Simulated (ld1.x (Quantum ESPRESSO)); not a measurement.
# Fr: excitation energies, all-electron against TM

francium, norm-conserving Troullier–Martins (Kleinman–Bylander form), made with ld1.x (Quantum ESPRESSO) 7.5 (PBE, scalar-relativistic). Core [Xe] 4f14 5d10, reference 6s2 6p6 7s1 7p0. Waves: 6s (bound): rc 1.70 bohr; 6d channel at -0.15 Ry: rc 2.30 bohr; 6p (bound): rc 3.00 bohr. Local part: the p channel. Core correction: Bessel-smoothed model core inside 1.50 bohr.

Occupied shells without a wave of their own: 7s. They enter only through the test configuration that unscreens the potential, and ld1.x also counts them in the model core charge.

Energies are relative to the spin-unpolarised reference configuration 6s2 6p6 7s1 7p0; without spin polarisation the order of configurations can differ from experiment. Not all tests gave a result: 1 of 5 tests not solved or not reliable. Left out of the table: 6s2 6p6 7s0 7p1 (solver errors, printed error -2.2 eV).

ld1.x takes every shell without a wave as core, so the model core holds the 7s electrons as well and exchange and correlation see them twice. This cancels in the reference configuration, but the file is broken for other ones, and its errors say nothing about a proper core correction.

```
valence configuration  charge  ΔE all-electron (eV)  error AE − PS (meV)
      6s2 6p6 7s0 7p0      +1                 4.036                -1008
    6s2 6p6 7s0.5 7p0    +0.5                 1.534                 -369
      6s2 6p5 7s1 7p0      +1                16.276                 +137
      6s1 6p6 7s1 7p0      +1                33.308                 +364
```

Levels in the configuration 6s2 6p6 7s0 7p0:

```json
{"level": "6s", "all-electron (eV)": "-33.740", "pseudo (eV)": "-34.752"}
{"level": "6p", "all-electron (eV)": "-17.414", "pseudo (eV)": "-18.288"}
```

The potential misses its own reference levels by up to 0.5 eV.

The run behind this needed 1.3 s of wall time on one thread (processor not recorded).
